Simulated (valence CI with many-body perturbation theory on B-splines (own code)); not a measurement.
Questions on Rg46+

Method: configuration interaction combined with many-body perturbation theory (CI+MBPT): five valence electrons over a frozen Dirac-Fock core [Kr] 4d10 4f14, radial functions for each j: 11 s, 11 p, 10 d, 8 f, 5 g, 2 h, with the one-electron correlation potential Σ1 (screened to all orders), the two-electron term Σ2, the three-electron term Σ3, Breit, model QED; selected single and double excitations, second order for the rest, scaled by the run's own slope (own B-spline code, finite nucleus).

The last digits are not significant, and no measured levels were compared; by estimate large intervals hold to a few tenths of a per cent, small ones and those within an open d or f shell to about a per cent. The list stops below the first excitations out of the core. The start configuration was taken from a lighter ion of the sequence.

Levels are named by their leading jj configuration (3d3/2^4 stands for four electrons in 3d with j = 3/2), which in mixed levels can hold well under half, so a name can repeat and another be missing.

Rates and lifetimes use the calculated energies. Strong lines usually hold to 10 to 20 %, long lifetimes can be off by a factor of two.

(1) What is the ground level?

(2) Name the longest-lived excited levels whose lifetime is computed, and their main decay.

(3) Among levels below 2945600 cm⁻¹, which E1 lines absorb most strongly from the ground level?

(4) Where does the other parity begin?

(5) What is the ionisation energy?

(6) How well does LS coupling describe the low levels?

Results:

(1) (5s^2 5p1/2^2 5p3/2) J=3/2, composition 49 % 5s2 5p3 2P° + 27 % 5s2 5p3 2D° + 23 % 5s2 5p3 4S°, g = 1.338.

(2) (5s^2 5p1/2 5p3/2^2) J=5/2 at 2024700 cm⁻¹ lives 12.8 ns, mostly by E2 to (5s^2 5p1/2^2 5p3/2) J=3/2.

(3) to (5s^2 5p1/2^2 5d5/2) J=5/2 at 5.768 nm, f = 0.591; to (5s 5p1/2^2 5p3/2^2) J=5/2 at 3.469 nm, f = 0.201; to (5s^2 5p1/2^2 5d3/2) J=3/2 at 7.449 nm, f = 0.0470.

(4) At (5s^2 5p1/2^2 5d3/2) J=3/2, 1342500 cm⁻¹.

(5) 1912.3 eV.

(6) Among the lowest 7 levels the leading LS term, summed over configurations, holds 64 % on average. For single configurations the figures are 64 % in LS and 99 % in jj coupling. Terms mix most in the J = 5/2 level at 1733800 cm⁻¹, where the leading one holds 36 %.

Time and hardware: the run behind this took 2.2 min on one thread of AMD EPYC 7R43 (Zen 3). The host was shared, so the time is rough.
